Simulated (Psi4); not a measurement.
Intermolecular potential of CHF3 ··· BF3 (SMILES FC(F)F and FB(F)F), singlet. Monomers: optimised at B3LYP-D3(BJ) (def2-TZVP), held rigid. Orientation: lowest of the rigid-body minima from ten starts at GFN2-xTB. Only R, the distance of the centres of mass, is varied, so the lowest point isn't the relaxed dimer.

- SCS-MP2/aug-cc-pVDZ = DF-SCS-MP2/aug-cc-pVDZ, frozen core, counterpoise-corrected run with Psi4
- SAPT0/jun-cc-pVDZ, frozen core (Psi4)

Interaction energies in kcal/mol:

```
R / Å  SCS-MP2/aug-cc-pVDZ
-----  -------------------
3.13                  6.55
3.34                  1.72
3.57                 -0.41
3.75                 -0.99
3.96                 -1.15
4.13                 -1.09
4.41                 -0.89
4.73                 -0.65
5.28                 -0.37
5.98                 -0.19
6.91                 -0.09
8.28                 -0.03
```

Question: What does SAPT0/jun-cc-pVDZ give at the same points?

Answer: 3.13: 3.99; 3.34: 0.10; 3.57: -1.40; 3.75: -1.69; 3.96: -1.62; 4.13: -1.46; 4.41: -1.13; 4.73: -0.82; 5.28: -0.47; 5.98: -0.25; 6.91: -0.12; 8.28: -0.05 (kcal/mol).
